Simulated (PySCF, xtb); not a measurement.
In(H)(OH)2(NH3) (H₆InNO₂), SMILES N.[OH][InH][OH] (of its parts, which are bonded in the computed structure), neutral, multiplicity 1.

GFN2-xTB run with xtb 6.7.1 at its own geometry gives an orbital gap of 5.04 eV and a dipole moment of 2.36 D.

Geometry optimised at B3LYP-D3(BJ)/def2-SVP. The structure was generated by enumeration; whether it is a known compound was not checked. The def2 effective core potentials stand for the cores of In; spin–orbit coupling is left out. The values are those of a single conformer.

**Question.** What does HF/def2-TZVP run with PySCF give? (Estimate from the structure and the level; the computed values follow.)

**Answer.** gap 13.04 eV (levels -11.26 and 1.79 eV), dipole 3.20 D.
